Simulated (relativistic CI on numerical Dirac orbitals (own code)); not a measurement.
Radial Dirac CI calculation of Mt LXXXV: levels, rates and radial parameters.

Command:

```sh
python run_levels.py task.json out
```

Input:

```
atom Mt  Z=109  charge=84  electrons=25
nucleus A=277  rms_radius_fm=6.0196
hamiltonian dirac-coulomb  breit=on  qed=on  c_scale=1
orbitals kli  potential=per-configuration
slater_scale 1
correlation none
mixing on
configurations
  [Ar] 3d7
  [Ne] 3s2 3p5 3d8
  [Ne] 3s2 3p4 3d9
  [Ne] 3s 3p6 3d8
  [Ne] 3p6 3d9
  [Ne] 3s 3p5 3d9
  [Ar] 3d6 4s
  [Ar] 3d6 4p
  [Ne] 3s2 3p4 3d8 4s
  [Ar] 3d6 4d
  [Ne] 3s2 3p5 3d7 4s
  [Ar] 3d6 4f
  [Ne] 3s2 3p4 3d8 4p
  [Ar] 3d5 4s2
  [Ne] 3s2 3p5 3d7 4p
  [Ne] 3s2 3p4 3d8 4d
  [Ar] 3d5 4s 4p
  [Ne] 3s 3p5 3d8 4s
  [Ne] 3s2 3p5 3d7 4d
  [Ar] 3d5 4s 4d
  [Ar] 3d6 5s
  [Ne] 3s 3p6 3d7 4s
  [Ne] 3p6 3d8 4s
  [Ne] 3p6 3d8 4p
end
```

Hardware: one thread of Neoverse-V2, on a shared host. Rates were computed among at most 500 levels.

(1) How large is the problem, and how long does it take?

Results:

(1) 5975 determinants at the lowest M give 5975 levels; 165 SCF iterations in all; about 5 s of CPU and 0.27 GiB at the peak.
